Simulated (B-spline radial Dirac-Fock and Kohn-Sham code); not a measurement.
Radiative decay of the 3d3/2 hole in Ra²⁺

System: radium as Ra²⁺, configuration [Xe] 4f14 5d10 6s2 6p6, inside a Watson sphere of charge -2 and radius 2.2 Å (a model of the Madelung potential; inside it an electron's potential energy is raised by 13.1 eV).

Input file task.json (cfg lists n, l and occupation; rrms is the nuclear radius in fm):

```json
{"items": [{
  "Z": 88,
  "q": 2,
  "cfg": [[1, 0, 2], [2, 0, 2], [2, 1, 6], [3, 0, 2], [3, 1, 6], [3, 2, 10], [4, 0, 2], [4, 1, 6], [4, 2, 10], [4, 3, 14], [5, 0, 2], [5, 1, 6], [5, 2, 10], [6, 0, 2], [6, 1, 6]],
  "A": 226,
  "rrms": 5.7211,
  "watson": [-2, 2.2],
  "do": ["binding", "quiet", "decay"],
  "holes": ["K", "L1", "L2", "L3", "M1", "M2", "M3", "M4", "M5", "N1", "N2", "N3", "N4", "N5", "N6", "N7"]
}]}
```

Run with: `python xray_run.py task.json out`

The computed values come from an atomic code on a B-spline grid: one-electron (LDA, Dirac) transition rates at Dirac-Fock energies.

```tsv
line	multipole	energy (eV)	width (meV)	share (%)
M4-N2	E1	2186.2	5.24	3.95
M4-N3	E1	2365.4	0.496	0.374
M4-N6	E1	2963.4	125	94.5
M4-O2	E1	3051.4	1.14	0.862
M4-O3	E1	3090.4	0.108	0.0817
M4-P2	E1	3234.0	0.192	0.145
```

The listed lines hold 100.0 % of the radiative rate. The radiative width is 0.132 eV in the length form and 0.133 eV in the velocity form; the two differ because the transition energies are not eigenvalue differences of the potential that gave the orbitals.
